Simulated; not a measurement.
A set of 12 reactions (hydrolysis), with CCSD(T)/CBS values in kJ/mol:

```csv
reaction,ΔE
`F[B](Cl)[GeH3]` + H₂O → `O[B](F)[GeH3]` + HCl,-49.1
`[OH][Al]([SH])[Cl]` + H₂O → `[OH][Al]([OH])[Cl]` + H₂S,-18.4
`N[SiH2]N[SiH](N)Cl` + H₂O → `N[SiH2]N[SiH](N)O` + HCl,-2.3
`O[SiH2]/C=[CH]\[GeH2][OH]` + H₂O → `O/C=C/[SiH2]O` + `[OH][GeH3]`,49.0
`[SiH3][SiH]1NCS1` + H₂O → `O[SiH]1NCS1` + SiH₄,-129.6
`C[C](C)(C)[Ge]([F])([F])[F]` + H₂O → `[OH][Ge]([F])([F])[F]` + `CC(C)C`,-16.9
`NC[SiH2]S` + H₂O → `OC[SiH2]S` + NH₃,19.2
`[AlH2][O]C[SiH2][SiH3]` + H₂O → `[OH][AlH2]` + `OC[SiH2][SiH3]`,2.3
`C[N](C)[In]([NH2])[Cl]` + H₂O → `C[N](C)[In]([OH])[Cl]` + NH₃,-16.5
`C[NH][Al]([CH3])[F]` + H₂O → `C[NH][Al]([OH])[F]` + CH₄,-133.0
`C=NC(N)(F)F` + H₂O → `NC(O)(F)F` + `C=N`,10.8
`C=C(C=N)OC` + H₂O → `C=C(O)C=N` + CH₃OH,-17.6
```

Computed with an electronic-structure code on PBE0-D4/def2-TZVP structures; ΔE is electronic, products minus reactants. CCSD(T)/CBS adds triple-zeta CCSD(T) − MP2 to the extrapolated MP2 energy (def2 sets, frozen cores). This one scheme is used for every species. Double bonds are as drawn, so ΔE can hold a change between cis and trans. Functionals use def2-TZVPP. B3LYP here is the variant with VWN-RPA as its local correlation; programs differ in this. def2 core potentials past Kr. For Ge, In outer-core shells are correlated without core-valence functions, which leaves a few kJ/mol of doubt a bond. Scalar relativity is left out up to krypton. One conformer a species, not always the lowest.

Give the mean, mean absolute and largest difference (level minus CCSD(T)/CBS, kJ/mol) for: PBE-D4, r2SCAN-D4, B3LYP-D4, ωB97M-V, PBE, r2SCAN, PBE0, B3LYP, HF/def2-TZVPP, CCSD/def2-TZVPP, HF/def2-QZVPP, MP2/def2-QZVPP, SCS-MP2/def2-QZVPP, HF/CBS(def2). (Estimate.)

The program gave:
```
             level   mean  mean absolute  largest
            PBE-D4   -1.4            7.2    -22.3
         r2SCAN-D4   -6.8            6.8    -22.3
          B3LYP-D4   -5.3            5.3    -16.2
           ωB97M-V   -5.4            5.5    -14.4
               PBE   -5.2            9.0    -30.6
            r2SCAN   -8.0            8.0    -24.5
              PBE0   -5.1            7.9    -26.1
             B3LYP  -11.3           11.3    -29.6
     HF/def2-TZVPP  -16.0           16.0    -46.6
   CCSD/def2-TZVPP   -5.6            5.6    -15.3
     HF/def2-QZVPP  -16.2           16.2    -48.1
    MP2/def2-QZVPP   -0.2            2.4     -7.8
SCS-MP2/def2-QZVPP   -3.8            3.8    -11.6
      HF/CBS(def2)  -16.3           16.3    -48.3
```

The largest T1 diagnostic in the set is 0.015, for `C[N](C)[In]([OH])[Cl]` (customary mark 0.02).

CCSD(T)/CBS is a level of theory with its own doubt, and the functionals carry their triple-zeta basis error, so these figures describe this set and don't rank the functionals.

Wall-clock times of runs on species here (2 to 17 atoms): PBE-D4/def2-TZVPP single point (35 runs), 0.2 to 13 s each on 2 to 4 threads, plus one NVIDIA H100 GPU for 6 of the runs; B3LYP-D4/def2-TZVPP single point (35 runs), 0.25 to 8 s each on 2 to 4 threads, plus one NVIDIA H100 GPU for 6 of the runs; MP2/def2-QZVPP single point (24 runs), 4.3 to 40 s each on 2 to 4 threads, plus one NVIDIA H100 GPU for 6 of the runs; PBE0-D4/def2-TZVP vibrational analysis (21 runs), 0.8 s to 3.8 min each on 2 to 4 threads. They ran on various AMD EPYC, Arm Neoverse and Intel Xeon processors (where recorded). Some hosts and some GPUs were shared, so the times are rough. The program was a development build.
